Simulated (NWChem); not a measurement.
System meant: C6H5CuO; SMILES of its parts [O+]#[C-]->[Cu+].c1cc[cH-]c1

Input file for NWChem:

```
start job
memory heap 200 mb stack 900 mb global 1100 mb
geometry units angstroms noautoz
  Cu     0.000000     0.000000    -0.346364
  C     -0.973177    -0.726125     1.417871
  C     -0.991314     0.701161     1.417871
  C      0.360511     1.159466     1.417871
  C      1.214122     0.015428     1.417871
  C      0.389858    -1.149931     1.417871
  H     -1.840017    -1.372883     1.451533
  H     -1.874285     1.325716     1.451533
  H      0.681645     2.192220     1.451533
  H      2.295565     0.029150     1.451533
  H      0.737092    -2.174204     1.451533
  O      0.000000     0.000000    -3.248391
  C      0.000000     0.000000    -2.098375
end
basis spherical
  Cu library def2-svp
  C library def2-svp
  H library def2-svp
  O library def2-svp
end
dft
  xc pbe0
  iterations 4
  mulliken
end
task dft energy
```

End of the output:

```
    Atom       Charge   Shell Charges
 -----------   ------   -------------------------------------------------------
    1 Cu  29    28.93   2.00  2.00  1.94  0.32  0.15  5.99  5.91  1.00  7.47  2.15  0.00
    2 C    6     6.07   1.97  0.60  0.30  1.90  1.20  0.09
    3 C    6     6.07   1.97  0.60  0.30  1.90  1.20  0.09
    4 C    6     6.07   1.97  0.60  0.30  1.90  1.20  0.09
    5 C    6     6.07   1.97  0.60  0.30  1.90  1.20  0.09
    6 C    6     6.07   1.97  0.60  0.30  1.90  1.20  0.09
    7 H    1     0.97   0.63  0.26  0.07
    8 H    1     0.97   0.63  0.26  0.07
    9 H    1     0.97   0.63  0.26  0.07
   10 H    1     0.97   0.63  0.26  0.07
   11 H    1     0.97   0.63  0.26  0.07
   12 O    8     7.96   1.98  0.93  0.63  2.64  1.75  0.04
   13 C    6     5.94   1.97  0.74  0.47  1.61  0.96  0.17

 center of mass
 --------------
 x =   0.00000000 y =   0.00000000 z =  -0.10773089

 moments of inertia (a.u.)
 ------------------
        1491.417933634637           0.000000000000           0.000000000000
           0.000000000000        1491.417933634637          -0.000000000000
           0.000000000000          -0.000000000000         410.737989467379

     Multipole analysis of the density
     ---------------------------------

     L   x y z        total         alpha         beta         nuclear
     -   - - -        -----         -----         ----         -------
     0   0 0 0     -0.000000    -39.000000    -39.000000     78.000000

     1   1 0 0      0.000000      0.000000      0.000000      0.000000
     1   0 1 0     -0.000000     -0.000000     -0.000000      0.000000
     1   0 0 1     -0.159915     -0.079958     -0.079958     -0.000000

     2   2 0 0    -37.517886    -81.772383    -81.772383    126.026880
     2   1 1 0     -0.000000     -0.000000     -0.000000     -0.000000
     2   1 0 1     -0.000000     -0.000000     -0.000000      0.000000
     2   0 2 0    -37.517886    -81.772383    -81.772383    126.026880
     2   0 1 1      0.000000      0.000000      0.000000      0.000000
     2   0 0 2    -44.882042   -353.018677   -353.018677    661.155313

 ------------------------------------------------------------------------
 dft energy failed                                                                                  0
 ------------------------------------------------------------------------
 ------------------------------------------------------------------------
  current input line :
    29: task dft energy
 ------------------------------------------------------------------------
 ------------------------------------------------------------------------
 This type of error is most commonly associated with calculations not reaching convergence criteria
 ------------------------------------------------------------------------
 For more information see the NWChem manual at https://nwchemgit.github.io

0:dft energy failed:Received an Error in Communication
```

### Question
Find the fault in this run and fix the input.

### Answer
The run did not converge; its last values are not results. Cause: the SCF was allowed too few iterations. This input runs:
```
start job
memory heap 200 mb stack 900 mb global 1100 mb
geometry units angstroms noautoz
  Cu     0.000000     0.000000    -0.346364
  C     -0.973177    -0.726125     1.417871
  C     -0.991314     0.701161     1.417871
  C      0.360511     1.159466     1.417871
  C      1.214122     0.015428     1.417871
  C      0.389858    -1.149931     1.417871
  H     -1.840017    -1.372883     1.451533
  H     -1.874285     1.325716     1.451533
  H      0.681645     2.192220     1.451533
  H      2.295565     0.029150     1.451533
  H      0.737092    -2.174204     1.451533
  O      0.000000     0.000000    -3.248391
  C      0.000000     0.000000    -2.098375
end
basis spherical
  * library def2-svp
end
dft
  xc pbe0
  iterations 150
  mulliken
end
task dft energy
```
It converges to -1946.34422 Ha (PBE0/def2-SVP).
